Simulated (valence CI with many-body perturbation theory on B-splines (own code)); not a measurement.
E1 transitions of Og LXXXVII

Method: valence CI with perturbative core correlation (CI+MBPT): four valence electrons over a frozen Dirac-Fock core [Ar] 3d10, a basis of 11 s, 11 p, 10 d, 8 f, 5 g, 2 h functions for each j, with the one-electron correlation potential Σ1, the two-electron term Σ2, the three-electron term Σ3, Breit, model QED; selected CI, second order for the rest, scaled by the run's own slope (own B-spline code, finite nucleus).

The last digits are not significant, and no measured levels were compared; by estimate large intervals hold to a few tenths of a per cent, small ones and those within an open d or f shell to about a per cent. Among the levels kept, up to 260 cm⁻¹ of a level comes from second order outside the variational space, and about a tenth of that is noise between levels of different J, which matters for small intervals. The list stops below the first excitations out of the core. The start configuration was taken from a lighter ion of the sequence.

Lines 151 to 200 of 528 in falling wavelength, among levels below 3475.3 eV, chosen from the strongest by gf and those to the six lowest levels. Wavelengths and rates use the calculated energies. Electric multipoles are in the length gauge with retardation, E1 and E2 with the static RPA response of the core. Weak lines are less certain than strong ones. Lines between different terms over intervals too small for the method are left out, as are lines whose strength nearly cancels. The highest levels of a list are the least certain.

Levels are named by their leading jj configuration (3d3/2^4 stands for four electrons in 3d with j = 3/2), which in mixed levels can hold well under half, so a name can repeat and another be missing. Letters in brackets count levels of one name in rising energy.

| λ vac (Å) | Upper | Lower | A (s⁻¹) | S (a.u.) with core polarisation | S without |
| --- | --- | --- | --- | --- | --- |
| 40.77 | (4s 4p1/2^2 4d3/2) J=2 | (4s 4p1/2^2 4p3/2) J=1 | 1.72e+10 | 2.87e-03 | 3.00e-03 |
| 40.64 | (4p1/2^2 4p3/2 4d3/2) J=1 | (4p1/2^2 4p3/2^2) J=0 | 4.49e+10 | 4.46e-03 | 4.64e-03 |
| 40.48 | (4s 4p1/2 4p3/2 4d3/2) J=2 [b] | (4s 4p1/2 4p3/2^2) J=2 [b] | 7.51e+10 | 1.23e-02 | 1.28e-02 |
| 40.43 | (4s 4p1/2 4p3/2 4d3/2) J=2 [b] | (4s 4p1/2 4p3/2^2) J=1 [a] | 2.14e+10 | 3.50e-03 | 3.64e-03 |
| 40.06 | (4p1/2^2 4p3/2 4d3/2) J=2 | (4p1/2^2 4p3/2^2) J=2 | 8.54e+10 | 1.36e-02 | 1.41e-02 |
| 39.98 | (4s 4p1/2 4p3/2 4d3/2) J=1 [b] | (4s 4p1/2 4p3/2^2) J=1 [b] | 1.46e+10 | 1.38e-03 | 1.44e-03 |
| 39.97 | (4s 4p1/2^2 4f7/2) J=3 | (4s^2 4p1/2 4f5/2) J=3 | 5.20e+08 | 1.15e-04 | 1.21e-04 |
| 39.75 | (4s^2 4p1/2 4d3/2) J=2 | (4s^2 4p1/2 4p3/2) J=2 | 7.69e+10 | 1.19e-02 | 1.24e-02 |
| 39.57 | (4s 4p1/2 4p3/2 4d3/2) J=1 [b] | (4s 4p1/2 4p3/2^2) J=2 [b] | 1.60e+09 | 1.47e-04 | 1.55e-04 |
| 39.55 | (4s 4p1/2 4p3/2 4d3/2) J=2 [c] | (4s 4p1/2 4p3/2^2) J=1 [b] | 3.15e+10 | 4.81e-03 | 5.00e-03 |
| 39.52 | (4s 4p1/2 4p3/2 4d3/2) J=1 [b] | (4s 4p1/2 4p3/2^2) J=1 [a] | 5.56e+09 | 5.09e-04 | 5.29e-04 |
| 39.43 | (4s 4p1/2 4p3/2 4d3/2) J=1 [a] | (4s 4p1/2 4p3/2^2) J=2 [a] | 6.37e+10 | 5.78e-03 | 6.01e-03 |
| 39.41 | (4s 4p1/2 4p3/2 4d3/2) J=1 [c] | (4s 4p1/2 4p3/2^2) J=1 [b] | 5.95e+10 | 5.40e-03 | 5.60e-03 |
| 39.33 | (4s 4p1/2 4p3/2 4d3/2) J=2 [a] | (4s 4p1/2 4p3/2^2) J=2 [a] | 2.15e+10 | 3.23e-03 | 3.34e-03 |
| 39.15 | (4s 4p1/2 4p3/2 4d3/2) J=2 [c] | (4s 4p1/2 4p3/2^2) J=2 [b] | 2.09e+09 | 3.10e-04 | 3.23e-04 |
| 39.11 | (4s 4p1/2 4p3/2 4d3/2) J=2 [c] | (4s 4p1/2 4p3/2^2) J=1 [a] | 3.79e+09 | 5.60e-04 | 5.82e-04 |
| 39.02 | (4s 4p1/2 4p3/2 4d3/2) J=1 [c] | (4s 4p1/2 4p3/2^2) J=2 [b] | 5.13e+10 | 4.51e-03 | 4.68e-03 |
| 38.99 | (4s 4p1/2 4p3/2 4d3/2) J=3 [c] | (4s 4p1/2 4p3/2^2) J=2 [b] | 1.49e+10 | 3.06e-03 | 3.18e-03 |
| 38.89 | (4s^2 4p1/2 4d3/2) J=2 | (4s^2 4p1/2 4p3/2) J=1 | 5.09e+09 | 7.39e-04 | 7.64e-04 |
| 38.81 | (4s 4p1/2 4p3/2 4d3/2) J=4 | (4s 4p1/2 4p3/2^2) J=3 | 2.65e+10 | 6.90e-03 | 7.18e-03 |
| 38.69 | (4s 4p1/2^2 4f5/2) J=2 | (4s 4p1/2^2 4d5/2) J=2 | 2.93e+10 | 4.19e-03 | 4.34e-03 |
| 38.62 | (4s 4p1/2 4p3/2 4d3/2) J=3 [a] | (4s 4p1/2 4p3/2^2) J=2 [a] | 5.37e+09 | 1.07e-03 | 1.12e-03 |
| 38.59 | (4s 4p1/2^2 4d3/2) J=1 | (4s 4p1/2^2 4p3/2) J=2 | 2.35e+10 | 2.00e-03 | 2.08e-03 |
| 38.57 | (4p1/2^2 4p3/2 4d3/2) J=1 | (4p1/2^2 4p3/2^2) J=2 | 1.08e+11 | 9.13e-03 | 9.49e-03 |
| 38.44 | (4p1/2^2 4p3/2 4d3/2) J=3 | (4p1/2^2 4p3/2^2) J=2 | 2.53e+10 | 4.96e-03 | 5.16e-03 |
| 38.38 | (4s^2 4p3/2 4d3/2) J=1 | (4s^2 4p3/2^2) J=0 | 2.59e+10 | 2.17e-03 | 2.25e-03 |
| 38.24 | (4s 4p1/2^2 4f5/2) J=3 | (4s 4p1/2^2 4d5/2) J=2 | 1.66e+09 | 3.22e-04 | 3.36e-04 |
| 38.01 | (4s 4p1/2 4d3/2^2) J=2 | (4s 4p1/2 4p3/2 4d3/2) J=2 [a] | 5.59e+10 | 7.57e-03 | 7.87e-03 |
| 37.91 | (4s 4p1/2 4d3/2^2) J=2 | (4s 4p1/2 4p3/2 4d3/2) J=1 [a] | 2.63e+10 | 3.54e-03 | 3.66e-03 |
| 37.88 | (4s^2 4p1/2 4f5/2) J=3 | (4s^2 4p1/2 4d5/2) J=3 | 2.76e+10 | 5.18e-03 | 5.36e-03 |
| 37.61 | (4s 4p1/2^2 4d3/2) J=2 | (4s 4p1/2^2 4p3/2) J=2 | 8.73e+10 | 1.15e-02 | 1.19e-02 |
| 37.55 | (4s^2 4p1/2 4f5/2) J=3 | (4s^2 4p1/2 4d5/2) J=2 | 6.16e+08 | 1.13e-04 | 1.16e-04 |
| 37.29 | (4s 4p1/2 4p3/2 4d3/2) J=2 [b] | (4s 4p1/2 4p3/2^2) J=3 | 4.18e+09 | 5.35e-04 | 5.56e-04 |
| 37.25 | (4s^2 4d3/2^2) J=2 | (4s^2 4p3/2 4d3/2) J=1 | 3.50e+10 | 4.47e-03 | 4.62e-03 |
| 37.08 | (4s^2 4d3/2^2) J=2 | (4s^2 4p3/2 4d3/2) J=3 | 2.13e+10 | 2.68e-03 | 2.76e-03 |
| 36.93 | (4s 4p1/2^2 4f5/2) J=2 | (4s 4p1/2^2 4d5/2) J=3 | 3.89e+09 | 4.84e-04 | 5.02e-04 |
| 36.93 | (4s^2 4p3/2 4d3/2) J=2 | (4s^2 4p3/2^2) J=2 | 3.15e+10 | 3.91e-03 | 4.04e-03 |
| 36.81 | (4s 4p1/2 4p3/2 4d3/2) J=3 [b] | (4s 4p1/2 4p3/2^2) J=3 | 3.55e+10 | 6.12e-03 | 6.35e-03 |
| 36.75 | (4s^2 4d3/2^2) J=2 | (4s^2 4p3/2 4d3/2) J=2 | 4.62e+10 | 5.66e-03 | 5.86e-03 |
| 36.61 | (4s^2 4p3/2 4d3/2) J=3 | (4s^2 4p3/2^2) J=2 | 1.40e+10 | 2.38e-03 | 2.46e-03 |
| 36.56 | (4s 4p1/2 4p3/2 4d3/2) J=1 [d] | (4s 4p1/2 4p3/2^2) J=1 [b] | 7.08e+09 | 5.12e-04 | 5.32e-04 |
| 36.52 | (4s 4p1/2^2 4f5/2) J=3 | (4s 4p1/2^2 4d5/2) J=3 | 3.33e+10 | 5.60e-03 | 5.80e-03 |
| 36.44 | (4s^2 4p3/2 4d3/2) J=1 | (4s^2 4p3/2^2) J=2 | 6.24e+10 | 4.47e-03 | 4.63e-03 |
| 36.35 | (4s 4p1/2 4p3/2 4d3/2) J=2 [d] | (4s 4p1/2 4p3/2^2) J=1 [b] | 1.32e+09 | 1.56e-04 | 1.61e-04 |
| 36.31 | (4s^2 4p1/2 4f5/2) J=2 | (4s^2 4p1/2 4d5/2) J=3 | 4.04e+08 | 4.78e-05 | 4.82e-05 |
| 36.22 | (4s 4p1/2 4p3/2 4d3/2) J=1 [d] | (4s 4p1/2 4p3/2^2) J=2 [b] | 6.66e+09 | 4.69e-04 | 4.82e-04 |
| 36.18 | (4s 4p1/2 4p3/2 4d3/2) J=1 [d] | (4s 4p1/2 4p3/2^2) J=1 [a] | 1.60e+10 | 1.12e-03 | 1.17e-03 |
| 36.16 | (4s 4p1/2 4p3/2 4d3/2) J=2 [c] | (4s 4p1/2 4p3/2^2) J=3 | 3.21e+10 | 3.75e-03 | 3.87e-03 |
| 36.01 | (4s 4p1/2 4p3/2 4d3/2) J=2 [d] | (4s 4p1/2 4p3/2^2) J=2 [b] | 5.06e+08 | 5.84e-05 | 6.21e-05 |
| 36.01 | (4s 4p1/2 4p3/2 4d3/2) J=0 [b] | (4s 4p1/2 4p3/2^2) J=1 [b] | 1.74e+10 | 4.02e-04 | 4.22e-04 |

The calculation behind this needed 67 s (wall time) on one thread of AMD EPYC 9R45 (Zen 5). The host was shared with other jobs.
